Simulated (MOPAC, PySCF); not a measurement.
C$_{2}$H$_{3}$NS, SMILES `CSC#N`, neutral singlet in the gas phase. 

Cartesian coordinates (Å):
```xyz
7

C     -0.9646    -0.1301    -0.0575
S      0.2852     1.1868    -0.2589
C      1.6805     0.3035     0.0860
N      2.6536    -0.2761     0.3181
H     -0.9509    -0.5100     0.9602
H     -1.9204     0.3497    -0.2614
H     -0.7905    -0.9277    -0.7743
```
Charge 0, spin multiplicity 1.

All levels are single points at this geometry (B3LYP-D3(BJ)/def2-TZVP); Pople sets use spherical d functions. Orbital energies aren't observables, and empty levels follow the basis.

HF/6-31G* in PySCF gives gap (eV) = 13.82.

Estimate the gap (eV) from each of these levels: B3LYP-D3(BJ)/def2-TZVP in PySCF; B3LYP/3-21G in PySCF; B3LYP/6-311+G** in PySCF; B3LYP/6-31G* in PySCF; B3LYP/LANL2DZ in PySCF; M06-2X/6-31G* in PySCF; PBE/6-31G* in PySCF; SVWN5/6-31G* in PySCF; HF/3-21G in PySCF; HF/STO-3G in PySCF; AM1 in MOPAC; PM7 in MOPAC.


| level | gap (eV) |
|---|---|
| B3LYP-D3(BJ)/def2-TZVP in PySCF | 6.33 |
| B3LYP/3-21G in PySCF | 6.96 |
| B3LYP/6-311+G** in PySCF | 6.32 |
| B3LYP/6-31G* in PySCF | 6.56 |
| B3LYP/LANL2DZ in PySCF | 6.81 |
| M06-2X/6-31G* in PySCF | 9.18 |
| PBE/6-31G* in PySCF | 4.76 |
| SVWN5/6-31G* in PySCF | 4.68 |
| HF/3-21G in PySCF | 14.27 |
| HF/STO-3G in PySCF | 16.85 |
| AM1 in MOPAC | 9.23 |
| PM7 in MOPAC | 8.47 |
